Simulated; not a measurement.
Consider the formal exchange of groups at the Si–F bond: `BB[SiH2]F` + CH₄ → `BB[SiH2]C` + H–F.

Calculated with an electronic-structure code (gas phase, PBE0-D4/def2-TZVP geometries, no zero-point term in ΔE). CBS: MP2 limit from def2 TZ/QZ plus the TZ coupled-cluster correction, frozen cores. This one scheme is used for every species. Functionals use def2-TZVPP. One conformer a species, not always the lowest.

| level | ΔE (kJ/mol) | difference from CCSD(T)/CBS |
| --- | --- | --- |
| B97M-V | 147.3 | 12.3 |
| PBE0-D4 | 128.8 | -6.2 |
| CAM-B3LYP-D4 | 148.5 | 13.5 |
| ωB97M-V | 139.4 | 4.4 |
| PBE | 131.3 | -3.7 |
| revPBE | 132.9 | -2.1 |
| r2SCAN0 | 140.2 | 5.2 |
| LC-ωPBE | 137.5 | 2.5 |
| SCS-MP2/def2-TZVPP | 142.5 | 7.5 |
| MP2/CBS(def2) | 134.4 | -0.6 |
| CCSD(T)/CBS | 135.0 | 0 |

(1) What do rigid-rotor, harmonic-oscillator terms from PBE0-D4/def2-TZVP frequencies (298.15 K, 1 bar) make of the CCSD(T)/CBS value? (An estimate is asked.)

Largest T1 diagnostic among the species: 0.014.

Answers

(1) The calculation gave: ΔZPE = -4.1 kJ/mol, ΔH = +132.6 kJ/mol, ΔS = 12 J/(mol·K), ΔG = +129.0 kJ/mol. Modes under 50 cm⁻¹ make the entropy rough.

Leaving LDA and LC-ωPBE aside and taking each functional with its dispersion term where it has one, the values, not all of them listed here, spread over 25.3 kJ/mol, from revPBE-D4 to BHLYP-D4. LDA lies −6.3 kJ/mol from PBE without D4. The D4 term adds −6.3 kJ/mol with B3LYP and −3.5 kJ/mol with PBE0; it sums over pairs of atoms, weighted by their polarisabilities, and B3LYP, whose exchange is more repulsive, gets the larger term. In def2-TZVPP, CCSD(T) changes the Hartree–Fock value by −28.6 kJ/mol (the triples alone add −3.8 kJ/mol) and MP2 changes it by −29.2 kJ/mol.

B3LYP here is the variant with VWN-RPA as its local correlation; programs differ in this.

CCSD(T)/CBS has its own doubt, a few kJ/mol and more with outer-core shells, so smaller differences from it don't rank the levels.

Wall-clock times of runs on species here (2 to 12 atoms): revPBE-D4/def2-TZVPP single point (4 runs), 0.15 to 3.2 s each; BHLYP-D4/def2-TZVPP single point (4 runs), 0.2 to 4.4 s each; CAM-B3LYP-D4/def2-TZVPP single point (4 runs), 0.2 to 5.5 s each; B97M-V/def2-TZVPP single point (4 runs), 0.45 to 15 s each; PBE0-D4/def2-TZVP relaxation (4 runs), 0.76 s to 1.8 min each; PBE0-D4/def2-TZVP vibrational analysis (4 runs), 1.2 s to 3.5 min each. They ran on 2 threads of Arm Neoverse V1 (where recorded). Some hosts were shared, and the program was a development build.
